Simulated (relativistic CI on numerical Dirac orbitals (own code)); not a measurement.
# Mc¹⁰⁰⁺: q coefficients and field-shift factors

These numbers are calculated, not measured: Dirac-Coulomb-Breit CI, KLI orbitals optimised for each configuration, derivatives by finite differences, unscaled Slater integrals, QED left out (own radial code, finite nucleus).

Configurations in the expansion (outside the closed core [Ne]): 3s2.3p3, 3s2.3p2.3d, 3s.3p4, 3s2.3p.3d2, 3p5, 3s.3p3.3d, 3p3.3d2, 3s.3p2.3d2. Levels of other configurations are missing.

With x = (α/α₀)² − 1 an excitation energy changes as ω = ω₀ + qx; K = 2q/ω₀ is the relative enhancement. Terms are leading LS components, so labels can repeat. The field-shift factor is F = δν/δ⟨r²⟩ for the transition from the lowest level.

Lowest level 3s2.3p3 2P°_3/2.

```csv
Level,ω₀ (cm⁻¹),q (cm⁻¹),K,F (GHz/fm²)
3s2.3p2.3d 2D_3/2,3355561,428100,0.255,1350
3s2.3p2.3d 2D_5/2,8490070,5.679e+06,1.34,3020
3s2.3p3 4S°_3/2,27929416,5.241e+07,3.75,-123000
3s2.3p3 2D°_5/2,28058461,5.232e+07,3.73,-123000
3s2.3p3 2P°_1/2,28298110,5.239e+07,3.7,-123000
3s.3p4 4P_5/2,30853664,5.187e+07,3.36,-461000
3s2.3p2.3d 4F_3/2,31108723,5.243e+07,3.37,-240000
3s2.3p2.3d 4F_5/2,31187106,5.264e+07,3.38,-136000
3s2.3p2.3d 4D_1/2,31220789,5.249e+07,3.36,-219000
3s.3p4 2S_1/2,31303021,5.229e+07,3.34,-307000
3s2.3p2.3d 2D_3/2,31307371,5.242e+07,3.35,-227000
3s2.3p2.3d 2G_7/2,31331254,5.262e+07,3.36,-121000
3s2.3p2.3d 2D_5/2,31870234,5.286e+07,3.32,-140000
3s2.3p2.3d 2P_1/2,32104169,5.271e+07,3.28,-210000
3s2.3p2.3d 2D_3/2,32188180,5.252e+07,3.26,-269000
3s.3p3.3d 4D°_5/2,34150984,5.221e+07,3.06,-481000
3s.3p3.3d 4D°_3/2,34171570,5.22e+07,3.06,-480000
3s.3p3.3d 4P°_1/2,34226763,5.22e+07,3.05,-490000
3s.3p3.3d 2F°_7/2,34316973,5.218e+07,3.04,-492000
3s2.3p.3d2 4G°_5/2,34494285,5.273e+07,3.06,-242000
3s.3p3.3d 2D°_3/2,34513586,5.238e+07,3.04,-415000
3s.3p3.3d 4D°_1/2,34698444,5.239e+07,3.02,-404000
3s.3p3.3d 2F°_5/2,34923618,5.244e+07,3,-380000
```

At this charge energies of transitions that change n are usually good to better than 1 %, and those within a shell (Δn = 0) to a few per cent.
